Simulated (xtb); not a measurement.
xtb input (GFN2-xTB):

```bash
xtb mol.xyz --gfn 2 --sp --chrg 0 --uhf 0
```
mol.xyz:
```
4

Nb     0.25518213     0.01137352     0.33113971
O      1.66745752    -0.74959079    -0.27256221
O     -0.49293576    -1.09630023     1.40418347
Cl    -1.16815539     0.84122434    -1.33115871
```

End of the output:

```
         :::::::::::::::::::::::::::::::::::::::::::::::::::::
         ::                     SUMMARY                     ::
         :::::::::::::::::::::::::::::::::::::::::::::::::::::
         :: total energy             -14.517166691971 Eh    ::
         :: gradient norm              0.026827905482 Eh/a0 ::
         :: HOMO-LUMO gap              1.113220410529 eV    ::
         ::.................................................::
         :: SCC energy               -14.556751890367 Eh    ::
         :: -> isotropic ES            0.044825321174 Eh    ::
         :: -> anisotropic ES          0.005969664103 Eh    ::
         :: -> anisotropic XC         -0.007273438646 Eh    ::
         :: -> dispersion             -0.002809638687 Eh    ::
         :: repulsion energy           0.039585198396 Eh    ::
         :: add. restraining           0.000000000000 Eh    ::
         :: total charge               0.000000000000 e     ::
         :::::::::::::::::::::::::::::::::::::::::::::::::::::

           -------------------------------------------------
          |                Property Printout                |
           -------------------------------------------------

    * Orbital Energies and Occupations

         #    Occupation            Energy/Eh            Energy/eV
      -------------------------------------------------------------
         1        2.0000           -1.1439409             -31.1282
         2        2.0000           -0.7664332             -20.8557
         3        2.0000           -0.7035267             -19.1439
         4        2.0000           -0.5648861             -15.3713
         5        2.0000           -0.5327617             -14.4972
         6        2.0000           -0.5267731             -14.3342
         7        2.0000           -0.5192557             -14.1297
         8        2.0000           -0.5109859             -13.9046
         9        2.0000           -0.5091295             -13.8541
        10        2.0000           -0.4966960             -13.5158
        11        2.0000           -0.4912134             -13.3666
        12        2.0000           -0.4828215             -13.1382 (HOMO)
        13                         -0.4419114             -12.0250 (LUMO)
        14                         -0.3659534              -9.9581
        15                         -0.3364516              -9.1553
        16                         -0.2669679              -7.2646
        17                         -0.2507490              -6.8232
        18                         -0.1664333              -4.5289
        19                         -0.0466140              -1.2684
        20                         -0.0460746              -1.2538
        21                         -0.0400873              -1.0908
        22                         -0.0380722              -1.0360
        23                         -0.0361821              -0.9846
       ...                                ...                  ...
        26                          0.5407802              14.7154
      -------------------------------------------------------------
                  HL-Gap            0.0409101 Eh            1.1132 eV
             Fermi-level           -0.4623664 Eh          -12.5816 eV

     #   Z          covCN         q      C6AA      α(0)
Note: The following floating-point exceptions are signalling: IEEE_UNDERFLOW_FLAG IEEE_DENORMAL
normal termination of xtb
     1  41 Nb       2.233     0.434   416.865    43.057
     2   8 O        0.734    -0.242    18.813     5.812
     3   8 O        0.734    -0.242    18.813     5.812
     4  17 Cl       0.765     0.051    97.519    15.106

 Mol. C6AA /au·bohr⁶  :       1473.226393
 Mol. C8AA /au·bohr⁸  :     110079.581353
 Mol. α(0) /au        :         69.787301

Wiberg/Mayer (AO) data.
largest (>0.10) Wiberg bond orders for each atom

 ---------------------------------------------------------------------------
     #   Z sym  total        # sym  WBO       # sym  WBO       # sym  WBO
 ---------------------------------------------------------------------------
     1  41 Nb   6.099 --     2 O    2.337     3 O    2.337     4 Cl   1.425
     2   8 O    2.594 --     1 Nb   2.337     3 O    0.133     4 Cl   0.124
     3   8 O    2.594 --     1 Nb   2.337     2 O    0.133     4 Cl   0.124
     4  17 Cl   1.673 --     1 Nb   1.425     2 O    0.124     3 O    0.124
 ---------------------------------------------------------------------------

Topologies differ in total number of bonds
Writing topology from bond orders to xtbtopo.mol

molecular dipole:
                 x           y           z       tot (Debye)
 q only:       -0.440       0.935      -0.374
   full:       -0.760       2.702      -0.421       7.214
molecular quadrupole (traceless):
                xx          xy          yy          xz          yz          zz
 q only:       -0.929       0.661       0.376       2.105       1.438       0.553
  q+dip:       -1.295       1.897       0.119       2.957       3.148       1.176
   full:       -2.073       2.606       0.758       3.981       4.495       1.314

           -------------------------------------------------
          | TOTAL ENERGY              -14.517166691971 Eh   |
          | GRADIENT NORM               0.026827905482 Eh/α |
          | HOMO-LUMO GAP               1.113220410529 eV   |
           -------------------------------------------------

------------------------------------------------------------------------
------------------------------------------------------------------------
 total:
 SCF:
```
